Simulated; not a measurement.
## A barrier at the coupled-cluster level

Start structure (C$_{2}$H$_{6}$OSi, closed shell), relaxed at PBE0-D4/def2-TZVP:

```csv
atom,x (Å),y (Å),z (Å)
H1,-0.1580,2.3389,-1.3446
Si2,0.4919,1.3516,-0.4533
C3,-0.6734,-0.1854,-0.2636
C4,-0.2132,-1.3333,0.5922
O5,-1.7411,-0.1962,-0.8291
H6,0.7448,1.9409,0.8896
H7,1.7969,0.9117,-1.0172
H8,-0.0136,-0.9797,1.6088
H9,-0.9664,-2.1216,0.6115
H10,0.7323,-1.7269,0.2057
```

The step: C₂H₆OSi (CC(=O)[SiH3]) → C₂H₆OSi (CC(O)=[SiH2]); bonds formed: H1–O5; bonds broken: H1–Si2. Program: an electronic-structure code. Basis: def2-TZVPP and def2-QZVPP. Cores are frozen in the correlated methods. Extrapolation: Hartree–Fock as exp(−7.88 √X), correlation as X^−2.97. Energies below are by CCSD(T) at an estimated basis limit (MP2 extrapolated from triple and quadruple zeta, plus CCSD(T) − MP2 in triple zeta).

Question: What are the electronic barrier and the energy of the step, from the start structure to the end structure? (Judge from chemistry; the value comes from the calculation.)

Answer: By the calculation: Barrier 240.8 kJ/mol; step energy 109.8 kJ/mol (uphill); reverse barrier, their difference, 131.0 kJ/mol. Barrier and step energy count from the start structure, the reverse barrier from the end structure.

The saddle point: One imaginary mode of 1277i cm⁻¹.
```tsv
pair	start (Å)	saddle (Å)	end (Å)
H1–O5	3.03	1.21	0.96
H1–Si2	1.48	1.89	2.78
```

Zero-point energy (harmonic, PBE0-D4): ZPE is 184.4 kJ/mol at the start and 177.8 kJ/mol at the saddle, so the barrier goes from 240.8 to 234.1 kJ/mol.

No T1 diagnostic of these runs exceeds 0.018. The restricted Hartree–Fock reference is unstable towards an unrestricted one at one or more of these structures. The start structure is not quite a true minimum (one mode of 27i cm⁻¹).

For scale, one of the runs: CCSD(T)/def2-TZVPP, 219 basis functions (an equivalent command: `dft run in.yaml --threads 4`). Time: 52 s of wall clock on 4 CPU threads; the host was shared. Peak host memory: 3.4 GiB.
